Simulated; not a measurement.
Species: Fr V. Configuration: [Hg] 6p3. Calculated with a radial shooting solver on a logarithmic mesh with Libxc functionals: non-relativistic Kohn-Sham, r2SCAN, spin-polarised, spherical densities, point nucleus; open shells are filled with parallel spins first (spin-orbit coupling, left out, can overturn this in heavy ions); meta-GGA in the generalised Kohn-Sham scheme; relativity is left out, which matters for an element this heavy.

X-ray form factor f0, the Fourier transform of the density (f0(0) = 83):

| sin(theta)/lambda (1/angstrom) | f0 (electrons) |
|---|---|
| 0.05 | 82.155 |
| 0.1 | 79.806 |
| 0.15 | 76.419 |
| 0.2 | 72.530 |
| 0.25 | 68.561 |
| 0.3 | 64.751 |
| 0.4 | 57.853 |
| 0.5 | 51.840 |
| 0.6 | 46.625 |
| 0.8 | 38.414 |
| 1 | 32.275 |
| 1.25 | 26.102 |
| 1.5 | 21.252 |
| 2 | 15.487 |

The calculation behind this took 0.2 s of wall time on one thread (processor not recorded).
